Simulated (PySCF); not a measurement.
Ligands exchanged one at a time, Sn C2H5-H. All species are isolated molecules in the gas phase. One relaxed conformer stands for each flexible species; it need not be the lowest. Strings in code marks are SMILES.

The HOMO–LUMO gap from two functionals at the same geometries (B3LYP-D3(BJ)/def2-SVP), both in PySCF: PBE-D3(BJ)/def2-TZVP and ωB97X-D3(BJ)/def2-TZVP. 

```
species                                                                                            PBE-D3(BJ)/def2-TZVP (eV)  ωB97X-D3(BJ)/def2-TZVP (eV)
-------------------------------------------------------------------------------------------------  -------------------------  ---------------------------
0 of 4 C2H5 replaced by H (`[CH2]([Sn]([CH2]C)([CH2]C)[CH2]C)C`)                                                        5.57                        11.70
1 of 4 C2H5 replaced by H                                                                                               5.84                        11.81
2 of 4 C2H5 replaced by H (`C[CH2][SnH2][CH2]C` (C–C–Sn–C torsion -180°, C–Sn–C–C torsion -178°))                       5.91                        11.82
3 of 4 C2H5 replaced by H (`[SnH3][CH2]C`)                                                                              6.18                        12.08
4 of 4 C2H5 replaced by H (`[SnH4]`)                                                                                    7.52                        14.02
```

Over these rows, drawn at random from the members with no instability flagged (it was tested for open shells, ions and some series alone), PBE minus ωB97X-D3(BJ): mean -6.08 eV, from -6.50 eV to -5.90 eV.
